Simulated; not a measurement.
Program: an electronic-structure code.

input.yaml

```yaml
crystal:
  periodic: [false, false, false]
  atoms:
    - { symbol: Hf, position_ang: [-0.148096, -0.131738, -0.265718] }
    - { symbol: O, position_ang: [-0.821672, -0.294951, 1.557843] }
    - { symbol: Si, position_ang: [-1.359616, -0.431754, 3.110804] }
    - { symbol: H, position_ang: [-2.597497, -1.241084, 3.145193] }
    - { symbol: H, position_ang: [-0.326586, -1.090923, 3.941393] }
    - { symbol: H, position_ang: [-1.639633, 0.911484, 3.664543] }
    - { symbol: O, position_ang: [1.762696, -0.332299, -0.302443] }
    - { symbol: H, position_ang: [2.696416, -0.431257, -0.311688] }
    - { symbol: F, position_ang: [-0.640747, 1.597862, -0.954798] }
    - { symbol: F, position_ang: [-0.973064, -1.488139, -1.35603] }
basis:
  gaussian: { orbitals: def2-SVP }
hamiltonian:
  xc: hf
md:
  timestep: 0.25
  n_steps: 25
  ensemble: nve
  temperature: 100000.0
  initial_velocities: maxwell_boltzmann
  seed: 450191
```

Launched with:

```bash
$ dft run input.yaml --threads 4 --pin off --max-ram 5120MiB --backend cpu --events-out ev --progress --plain --runs-dir out
```

Problem. Is this a sound run?

Solution. The starting temperature is far beyond what bonds survive. The program accepted the input, but its numbers aren't properties of this system. All steps were run.

```
md step     0: t =     0.00 fs  T = 100000.0 K  F+E_penalty+E_count = -18703.06667350 eV  E_kin = 103.407999 eV  conserved = -18599.65867435 eV  (41 SCF iters)
md step     1: t =     0.25 fs  T = 99340.3 K  F+E_penalty+E_count = -18702.28736626 eV  E_kin = 102.725850 eV  conserved = -18599.56151601 eV  (36 SCF iters)
md step     2: t =     0.50 fs  T = 97778.8 K  F+E_penalty+E_count = -18700.62791181 eV  E_kin = 101.111122 eV  conserved = -18599.51678990 eV  (37 SCF iters)
md step     3: t =     0.75 fs  T = 95900.3 K  F+E_penalty+E_count = -18698.66815541 eV  E_kin = 99.168586 eV  conserved = -18599.49956931 eV  (42 SCF iters)
md step     4: t =     1.00 fs  T = 93941.7 K  F+E_penalty+E_count = -18696.63659704 eV  E_kin = 97.143182 eV  conserved = -18599.49341496 eV  (43 SCF iters)
md step     5: t =     1.25 fs  T = 91992.7 K  F+E_penalty+E_count = -18694.61783407 eV  E_kin = 95.127787 eV  conserved = -18599.49004697 eV  (45 SCF iters)
md step     6: t =     1.50 fs  T = 90099.9 K  F+E_penalty+E_count = -18692.65696784 eV  E_kin = 93.170456 eV  conserved = -18599.48651208 eV  (48 SCF iters)
md step     7: t =     1.75 fs  T = 88305.6 K  F+E_penalty+E_count = -18690.79773765 eV  E_kin = 91.315014 eV  conserved = -18599.48272379 eV  (49 SCF iters)
md step     8: t =     2.00 fs  T = 86652.6 K  F+E_penalty+E_count = -18689.08509053 eV  E_kin = 89.605708 eV  conserved = -18599.47938298 eV  (56 SCF iters)
md step     9: t =     2.25 fs  T = 85203.1 K  F+E_penalty+E_count = -18687.56667365 eV  E_kin = 88.106777 eV  conserved = -18599.45989635 eV  (81 SCF iters)
md step    10: t =     2.50 fs  T = 84056.6 K  F+E_penalty+E_count = -18686.39010046 eV  E_kin = 86.921233 eV  conserved = -18599.46886791 eV  (69 SCF iters)
md step    11: t =     2.75 fs  T = 83202.8 K  F+E_penalty+E_count = -18685.51885048 eV  E_kin = 86.038390 eV  conserved = -18599.48046061 eV  (54 SCF iters)
md step    12: t =     3.00 fs  T = 82511.0 K  F+E_penalty+E_count = -18684.81295558 eV  E_kin = 85.323024 eV  conserved = -18599.48993191 eV  (53 SCF iters)
md step    13: t =     3.25 fs  T = 81871.7 K  F+E_penalty+E_count = -18684.15792091 eV  E_kin = 84.661911 eV  conserved = -18599.49600947 eV  (52 SCF iters)
md step    14: t =     3.50 fs  T = 81213.5 K  F+E_penalty+E_count = -18683.48006825 eV  E_kin = 83.981286 eV  conserved = -18599.49878219 eV  (50 SCF iters)
md step    15: t =     3.75 fs  T = 80502.6 K  F+E_penalty+E_count = -18682.74547209 eV  E_kin = 83.246172 eV  conserved = -18599.49929967 eV  (49 SCF iters)
md step    16: t =     4.00 fs  T = 79732.7 K  F+E_penalty+E_count = -18681.95084055 eV  E_kin = 82.449987 eV  conserved = -18599.49868471 eV  (384 SCF iters)
md step    17: t =     4.25 fs  T = 78910.7 K  F+E_penalty+E_count = -18681.09979421 eV  E_kin = 81.599954 eV  conserved = -18599.49767216 eV  (100 SCF iters)
md step    18: t =     4.50 fs  T = 78048.9 K  F+E_penalty+E_count = -18680.20751843 eV  E_kin = 80.708806 eV  conserved = -18599.49654369 eV  (102 SCF iters)
md step    19: t =     4.75 fs  T = 77162.7 K  F+E_penalty+E_count = -18679.29000407 eV  E_kin = 79.792450 eV  conserved = -18599.49538554 eV  (104 SCF iters)
md step    20: t =     5.00 fs  T = 76267.9 K  F+E_penalty+E_count = -18678.36352183 eV  E_kin = 78.867100 eV  conserved = -18599.49425384 eV  (106 SCF iters)
md step    21: t =     5.25 fs  T = 75379.6 K  F+E_penalty+E_count = -18677.44389830 eV  E_kin = 77.948555 eV  conserved = -18599.49317459 eV  (102 SCF iters)
md step    22: t =     5.50 fs  T = 74512.3 K  F+E_penalty+E_count = -18676.54605594 eV  E_kin = 77.051700 eV  conserved = -18599.49218779 eV  (107 SCF iters)
md step    23: t =     5.75 fs  T = 73679.0 K  F+E_penalty+E_count = -18675.68352421 eV  E_kin = 76.190026 eV  conserved = -18599.49132967 eV  (110 SCF iters)
md step    24: t =     6.00 fs  T = 72891.1 K  F+E_penalty+E_count = -18674.86800650 eV  E_kin = 75.375209 eV  conserved = -18599.49062927 eV  (111 SCF iters)
md step    25: t =     6.25 fs  T = 72157.6 K  F+E_penalty+E_count = -18674.10902501 eV  E_kin = 74.616766 eV  conserved = -18599.49009072 eV  (134 SCF iters)
Total energy: -18674.10902501 eV, -686.2608489033 hartree
Atom 0 at    -0.086029    -0.085467    -0.328176 Å, force   -30.325387     8.143141    -1.579605 eV/Å
Atom 1 at    -0.443762    -0.011773     2.083767 Å, force    -3.237166    -2.709860     4.897565 eV/Å
Atom 2 at    -1.616144    -0.500997     3.528126 Å, force     0.507857     2.874311    -6.718526 eV/Å
Atom 3 at    -0.295170    -3.765202     4.394335 Å, force    -0.024642     0.203475    -0.090756 eV/Å
Atom 4 at    -2.467473    -1.588552     5.156958 Å, force     1.924805     1.755063    -2.627194 eV/Å
Atom 5 at    -2.671977     0.692039     2.277975 Å, force     0.751017    -1.991611     2.970095 eV/Å
Atom 6 at     1.228126    -0.710360    -0.248021 Å, force    28.196944   -11.553850     0.946714 eV/Å
Atom 7 at     5.759745     1.554456    -1.031833 Å, force    -0.066595    -0.051927     0.039251 eV/Å
Atom 8 at    -0.669362     1.644498    -1.141267 Å, force     0.888820     0.757754    -0.235171 eV/Å
Atom 9 at    -1.132730    -1.720608    -1.707414 Å, force     1.384346     2.573503     2.397628 eV/Å
Dipole moment:     0.156672     0.615414     2.567377 e Å
```

Run time: the run behind this (10 atoms in its input) took 21 s of wall time on 4 threads of AMD EPYC 9R45 (Zen 5), with a peak memory of 0.41 GiB. The host was shared, and the program was a development build.
